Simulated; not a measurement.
`NC[SiH2]N` + `C[NH][AlH][F]` → `N[SiH2][NH][AlH][F]` + `CCN`  (formal exchange of groups at the Si–C bond)

Computed with an electronic-structure code on PBE0-D4/def2-TZVP structures; ΔE is electronic, products minus reactants. CBS: MP2 limit from def2 TZ/QZ plus the TZ coupled-cluster correction, frozen cores. DFT in def2-TZVPP. B3LYP here is the variant with VWN-RPA as its local correlation; programs differ in this. One conformer a species, not always the lowest.

`NC[SiH2]N`:

Cartesian coordinates in Å:
```
N 1.223 -0.851 0.734
C -0.186 -1.020 0.373
Si -0.672 0.374 -0.789
N -0.374 1.834 0.065
H 1.507 -1.524 1.434
H 1.816 -0.999 -0.073
H -0.793 -0.907 1.277
H -0.437 -2.002 -0.057
H -2.110 0.307 -1.169
H 0.118 0.201 -2.053
H 0.479 1.858 0.605
H -0.572 2.730 -0.347
```

`C[NH][AlH][F]`:

Cartesian coordinates in Å:
```
C 1.189 0.451 0.206
N -0.246 0.347 0.372
Al -1.335 -0.752 -0.462
F -2.943 -0.674 -0.092
H 1.732 0.237 1.133
H 1.532 -0.270 -0.541
H 1.496 1.445 -0.141
H -0.602 1.000 1.054
H -0.823 -1.785 -1.530
```

`N[SiH2][NH][AlH][F]`:

```xyz
11

N     0.177    1.092   -1.831
Si    0.312    0.920   -0.131
N     0.365   -0.748    0.313
Al   -0.574   -1.670    1.496
F    -1.761   -0.906    2.347
H     0.635    1.860   -2.294
H    -0.645    0.796   -2.332
H     1.563    1.655    0.205
H    -0.814    1.477    0.666
H     1.067   -1.276   -0.193
H    -0.325   -3.200    1.753
```

`CCN`:

Z-matrix (Å, degrees):
```
C
C 1 1.521
H 1 1.094 2 110.9
H 1 1.094 2 111.5 3 120.1
H 1 1.094 2 110.9 3 -119.7
N 2 1.454 1 115.8 3 59.8
H 2 1.095 1 109.6 3 -178.0
H 2 1.095 1 109.6 3 -62.3
H 6 1.013 2 110.3 1 -58.7
H 6 1.013 2 110.3 1 58.7
```

```tsv
level	ΔE (eV)
r2SCAN-D4	-1.32
PBE0-D4	-1.26
r2SCAN	-1.32
B3LYP	-1.29
SCS-MP2/def2-TZVPP	-1.36
MP2/def2-QZVPP	-1.39
SCS-MP2/def2-QZVPP	-1.37
MP2/CBS(def2)	-1.39
```

Q: What does CCSD(T)/CBS give? (Estimate.)

A: the program gave: -1.35 eV. The listed levels differ from it by 0.03, 0.09, 0.03, 0.06, -0.01, -0.04, -0.02, -0.04 eV.

Largest T1 diagnostic among the species: 0.012.

In def2-TZVPP, CCSD(T) changes the Hartree–Fock value by +0.07 eV (the triples alone add +0.01 eV) and MP2 changes it by +0.03 eV. From PBE to PBE0 (25 % exact exchange), in def2-TZVPP and without D4, ΔE moves by −0.05 eV.

CCSD(T)/CBS has its own doubt, a few kJ/mol and more with outer-core shells, so smaller differences from it don't rank the levels.

Wall-clock times of runs on species here (9 to 12 atoms): PBE0-D4/def2-TZVPP single point (4 runs), 1.2 to 3 s each on 2 to 4 threads; r2SCAN-D4/def2-TZVPP single point (4 runs), 2 to 6 s each on 2 to 4 threads; MP2/def2-QZVPP single point (4 runs), 8.5 to 21 s each on 2 to 4 threads; PBE0-D4/def2-TZVP relaxation (4 runs), 7.5 to 27 s each on 2 to 4 threads; CCSD(T)/def2-TZVPP single point (4 runs), 19 s to 1.9 min each on 2 to 4 threads; PBE0-D4/def2-TZVP vibrational analysis (2 runs), 47 s to 2.2 min each on 2 threads. The processor was Arm Neoverse V2 (where recorded). Some hosts were shared, so the times are rough. The program was a development build.
